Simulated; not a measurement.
CH5AlFGa, SMILES `F[CH2][AlH][GaH2]`. The species carries charge 0 and has multiplicity 1.

Cartesian coordinates in Å:
```
F -1.849 0.403 0.752
C -1.394 0.803 -0.516
Al 0.471 0.175 -0.794
Ga 1.508 -1.116 1.097
H -1.488 1.895 -0.571
H -2.094 0.399 -1.259
H 1.147 0.544 -2.191
H 1.389 -2.686 1.218
H 2.311 -0.417 2.263
```

Task: What are the harmonic wavenumbers in cm⁻¹ at PBE0-D4/def2-TZVP (finite differences of forces, unscaled)? (Best estimate.)

Result: The calculation gave: 45, 81, 136, 258, 282, 299, 389, 515, 548, 603, 669, 764, 1017, 1232, 1259, 1444, 1884, 1924, 1927, 3014, 3060.

Task: Is this a minimum?

Result: Yes, all 21 modes are real.

Task: Give the ideal-gas thermochemistry at 298.15 K and 1 bar (rigid rotor, harmonic oscillator; point group Cs, symmetry number 1).

Result: Zero-point energy 127.7 kJ/mol; H(298) − E = 150.2 kJ/mol; entropy 368.6 J/(mol·K), of which translation 169.8, rotation 116.2, vibration 82.6; G(298) − E = 40.3 kJ/mol. Modes under 100 cm⁻¹ are hindered rotations or soft bends, so the harmonic entropy is rough.

Task: And at 400, 500, 600, 800 and 1000 K?

Result: 
```
T (K)  H − E (kJ/mol)  S (J/mol/K)  G − E (kJ/mol)
  400           162.2        403.2             0.9
  500           175.4        432.5           -40.9
  600           189.6        458.4           -85.4
  800           220.7        503.0          -181.7
 1000           254.4        540.5          -286.2
```

Wall-clock times of runs on this molecule (9 atoms): PBE0-D4/def2-TZVP relaxation, 57 s; PBE0-D4/def2-TZVP vibrational analysis, 1.7 min. They ran on 4 threads of Arm Neoverse V1. The hosts were shared with other jobs. The program was a development build.
